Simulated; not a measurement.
Species: neutral nobelium. Configuration: [Rn] 5f14 7s2. Calculated with a radial shooting solver on a logarithmic mesh with Libxc functionals: scalar-relativistic Kohn-Sham, HCTH/407, spin-polarised, spherical densities, point nucleus.

Local quantities along the radius. ELF = 1/(1 + alpha^2) is the electron localisation function; alpha = (tau - tau_W)/tau_unif compares the Pauli kinetic energy density with that of the uniform gas (summed over spins). tau is taken from the large components.

r (bohr)     ELF    alpha
0.0009413  1.000  0.01816
0.001296   0.999  0.02272
0.001785   0.999  0.02988
0.002478   0.998  0.04243
0.003413   0.996  0.06529
0.0047     0.988   0.1124
0.006524   0.952   0.2253
0.008985   0.800   0.4999
0.01237    0.470    1.062
0.01718    0.338    1.398
0.02365    0.545   0.9132
0.03284    0.745   0.5854
0.04522    0.633   0.7616
0.06227    0.353    1.353
0.08645    0.565   0.8772
0.119      0.676   0.6925
0.1639     0.337    1.402
0.2276     0.602   0.8126
0.3134     0.654   0.7277
0.4316     0.290    1.565
0.5992     0.621   0.7816
0.8251     0.535   0.9315
1.136      0.469    1.065
1.577      0.488    1.025
2.172      0.251    1.730
2.992      0.149    2.391
4.153      0.631   0.7649
5.719      0.958   0.2083
7.876      0.990  0.09914
10.93      0.974   0.1626

On this mesh the ELF has minima near r = 0.017, 0.062, 0.16, 0.43, 0.97, 3.0 bohr, which separate the shells, and maxima near 0.033 (0.74), 0.10 (0.69), 0.27 (0.71), 0.70 (0.62), 1.3 (0.50), 7.9 (0.99).

Timing: the calculation behind this took 0.42 s of wall time on one thread (processor not recorded).
